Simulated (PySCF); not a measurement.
C2H2BF2N. Atoms are numbered in the order given.

```xyz
8

F      1.9405    -0.0800     0.0038
B      0.7230     0.2821     0.3541
C     -0.1253     1.5467     0.0918
N     -1.1102     0.7733    -0.2755
C     -0.6580    -0.5031     0.3715
F     -0.8046    -1.5937    -0.4314
H     -0.1328     2.6314    -0.0704
H     -1.2346    -0.6527     1.2978
```

Coordinates come from a r2SCAN-D4/def2-SVP optimisation. The structure was generated by enumeration; whether it is a known compound was not checked.

The numbers are results of PBE/def2-TZVP run with PySCF, not measurements.

ESP charges are fitted to the potential on shells at 1.4 to 2.0 van der Waals radii. Atomic charges (e):

| atom | ESP fit | Löwdin | IAO |
|---|---|---|---|
| F1 | -0.12 | (withheld) | -0.25 |
| B2 | 0.12 | (withheld) | 0.41 |
| C3 | 0.07 | -0.07 | -0.11 |
| N4 | -0.28 | 0.24 | -0.20 |
| C5 | 0.17 | -0.30 | 0.10 |
| F6 | -0.16 | 0.17 | -0.28 |
| H7 | 0.12 | (withheld) | 0.17 |
| H8 | 0.09 | (withheld) | 0.16 |

What belongs in the gaps? (An estimate is asked for; the answer gives what the named calculation found.)


- F1, Löwdin: 0.38
- B2, Löwdin: -0.69
- H7, Löwdin: 0.14
- H8, Löwdin: 0.14

Computed Mayer and Wiberg (Löwdin basis) orders of the bonds:
```csv
bond,Mayer,Wiberg
F1–B2,1.29,2.13
B2–C3,1.04,1.25
C3–N4,1.70,2.03
B2–C5,0.98,1.12
N4–C5,0.91,1.19
C5–F6,1.08,1.72
C3–H7,0.93,0.87
C5–H8,0.93,0.83
```
